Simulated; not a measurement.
Two structures of CH$_{7}$NSSi, closed shell, reached by relaxing down either side of one saddle point (PBE0-D4/def2-TZVP). Energies are electronic, without zero-point energy. Computed with an electronic-structure code (basis: def2-TZVPP and def2-QZVPP); correlated methods freeze the cores. Extrapolation: Hartree–Fock as exp(−7.88 √X), correlation as X^−2.97. First:

```
11
angstrom
Si 0.4974 -0.0588 -0.1471
S 0.0198 -1.1207 -1.9649
N 0.6147 1.6189 -0.4716
H -0.2010 2.1370 -0.7580
H 1.8342 -0.4959 0.3321
C -0.8166 -0.3847 1.1276
H -0.1233 -2.3194 -1.3741
H 1.4430 1.9809 -0.9164
H -0.9158 -1.4552 1.3222
H -0.5658 0.1157 2.0663
H -1.7868 -0.0177 0.7837
```

Second:

Si1  (0.566, 0.390, 0.358)
S2  (-0.080, -1.137, -1.866)
N3  (0.181, 1.875, -0.098)
H4  (0.816, -0.443, -2.585)
H5  (1.923, -0.239, 0.381)
C6  (-0.626, -0.546, 1.428)
H7  (-1.025, -0.198, -2.048)
H8  (0.849, 2.477, -0.557)
H9  (-0.528, -1.626, 1.300)
H10  (-0.426, -0.312, 2.478)
H11  (-1.650, -0.241, 1.208)
(Å)

(1) Which bonds change from the first to the second?

(2) Give the saddle point's structure and its height above each. (Judge from chemistry; the value comes from the calculation.)

The T1 diagnostic stays at or below 0.016.

Answers

(1) CH₇NSSi ([CH3][SiH]([NH2])[SH]) → CH₅NSi ([CH3][SiH][NH]) + H₂S; bonds formed: S2–H4; bonds broken: Si1–S2, N3–H4.

(2) Computed: 68.14 kcal/mol above the first and 5.30 kcal/mol above the second (CCSD(T) at an estimated basis limit (MP2 extrapolated from triple and quadruple zeta, plus CCSD(T) − MP2 in triple zeta)).
Si1  (0.676, 0.278, 0.279)
S2  (0.256, -0.890, -1.978)
N3  (0.390, 1.703, -0.438)
H4  (0.112, 0.524, -1.783)
H5  (2.009, -0.289, 0.644)
C6  (-0.676, -0.525, 1.259)
H7  (-1.042, -1.131, -1.731)
H8  (1.129, 2.347, -0.679)
H9  (-0.582, -1.612, 1.273)
H10  (-0.619, -0.165, 2.291)
H11  (-1.653, -0.241, 0.863)
(Å)

Labels in which every atom is bracketed show which atoms are joined, not bond orders.

For scale, one of the runs: CCSD(T)/def2-TZVPP, 244 basis functions, launched by `dft run in.yaml --threads 4 --pin off --events-out ev --progress --plain --max-ram 9574MiB`. The run took 70 s on 4 CPU threads of an Arm Neoverse V2 (shared host), with 4.6 GiB of host memory at its peak.
